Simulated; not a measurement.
Consider the ligand exchange at the Si–O bond: `CO[SiH2]OC(C)=O` + CH₃OH → `CO[SiH2]OC` + acetic acid.

Computed with an electronic-structure code on PBE0-D4/def2-TZVP structures; ΔE is electronic, products minus reactants. CBS: MP2 limit from def2 TZ/QZ plus the TZ coupled-cluster correction, frozen cores. This one scheme is used for every species. One conformer a species, not always the lowest.

`CO[SiH2]OC(C)=O`:

Z-matrix (Å, degrees):
```
C
O 1 1.410
H 1 1.097 2 111.6
H 1 1.091 2 108.3 3 -119.4
H 1 1.094 2 110.9 3 121.3
Si 2 1.628 1 123.9 3 -45.2
O 6 1.695 2 105.5 1 -65.7
H 6 1.481 2 110.5 1 50.8
H 6 1.472 2 106.5 1 176.5
C 7 1.338 6 115.8 2 -178.1
C 10 1.494 7 113.3 6 -179.2
O 10 1.206 7 121.3 6 0.9
H 11 1.092 10 109.6 7 -58.1
H 11 1.092 10 109.6 7 59.3
H 11 1.087 10 110.0 7 -179.5
```

CH₃OH:

```xyz
6

C    -0.039    0.133   -0.328
O     0.241   -0.840    0.652
H     0.096   -0.344   -1.299
H     0.643    0.990   -0.273
H    -1.071    0.501   -0.270
H     0.130   -0.441    1.518
```

`CO[SiH2]OC`:

Z-matrix (Å, degrees):
```
C
O 1 1.410
H 1 1.095 2 111.2
H 1 1.096 2 111.6 3 121.2
H 1 1.091 2 108.4 3 -119.3
Si 2 1.636 1 123.5 3 -75.6
O 6 1.636 2 113.5 1 66.6
H 6 1.482 2 110.4 1 -50.3
H 6 1.483 2 104.4 1 -173.1
C 7 1.410 6 123.5 2 66.6
H 10 1.095 7 111.2 6 -75.6
H 10 1.091 7 108.4 6 165.1
H 10 1.096 7 111.7 6 45.6
```

`CC(=O)O`:

Z-matrix (Å, degrees):
```
C
C 1 1.495
H 1 1.092 2 109.8
H 1 1.092 2 109.8 3 117.7
H 1 1.087 2 109.6 3 -121.2
O 2 1.200 1 126.0 3 121.1
O 2 1.346 1 111.6 3 -58.9
H 7 0.968 2 106.4 1 180.0
```

| species | MP2/def2-QZVPP energy (Eh) |
| --- | --- |
| `CO[SiH2]OC(C)=O` | -633.48987 |
| CH₃OH | -115.55941 |
| `CO[SiH2]OC` | -520.27379 |
| `CC(=O)O` | -228.78063 |

Question: Work out ΔE.

Answer: ΔE = (-520.27379) + (-228.78063) − (-633.48987) − (-115.55941) = -0.00514 Eh = -3.2 kcal/mol. CCSD(T)/CBS gives -3.0 kcal/mol.

Largest T1 diagnostic among the species: 0.015.

Wall-clock times of runs on species here (6 to 15 atoms): MP2/def2-QZVPP single point (3 runs), 4.1 to 27 s each on 2 to 4 threads, plus one NVIDIA H100 GPU for one of the runs; PBE0-D4/def2-TZVP relaxation (4 runs), 6 to 53 s each on 2 to 4 threads, plus one NVIDIA H100 GPU for one of the runs; PBE0-D4/def2-TZVP vibrational analysis (3 runs), 29 s to 3.4 min each on 2 to 4 threads; CCSD(T)/def2-QZVPP single point, 87 s on 2 threads. They ran on AMD EPYC 7R13 or Intel Xeon Platinum 8259CL (where recorded). Some hosts and some GPUs were shared, so the times are rough. The program was a development build.
